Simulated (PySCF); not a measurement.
Electron correlation in Ds⁷⁴⁺ (darmstadtium, charge +74)

[Kr], closed-shell 1S. All numbers are calculated (PySCF 2.14, scalar relativity by spin-free X2C-1e, in an uncontracted even-tempered set (17 s from 14 bohr⁻², ratio 2.5; 14 p from 19 bohr⁻², ratio 2.5; 7 d from 33 bohr⁻², ratio 2.5; 4 f from 89 bohr⁻², ratio 2.7; 4 g from 130 bohr⁻², ratio 2.7)). Frozen: [Ne]; 26 electrons correlated; the 23 highest virtual orbitals of each spin left out.

MP2 pair energies summed by pair of shells (mhartree):

```csv
pair,energy,share (%)
3d-3d,-421.51,30.6
4p-4p,-233.46,16.9
3d-4p,-225.82,16.4
3p-3d,-189.96,13.8
3p-3p,-55.28,4.0
3p-4p,-54.61,4.0
3d-4s,-51.88,3.8
3s-3d,-42.78,3.1
3s-3p,-25.93,1.9
4s-4p,-25.24,1.8
3p-4s,-22.81,1.7
3s-4p,-10.68,0.8
4s-4s,-9.35,0.7
3s-3s,-4.94,0.4
3s-4s,-3.97,0.3
```

Total MP2 correlation energy: -1378.2 mhartree.

At this charge the one-electron X2C treatment keeps the bare 1/r₁₂, with no two-electron picture change or Breit term. The effect here is smaller than on the frozen 1s shell; and a scalar Hamiltonian misses the large spin-orbit splitting of the p shells, which matters for ns² → np² pairs.

Run time: the PySCF run behind this took 13 s (wall time) on one thread of Arm Neoverse N1. The host was shared with other jobs, which can slow a run. Work shared with other runs, such as the integrals, isn't counted.
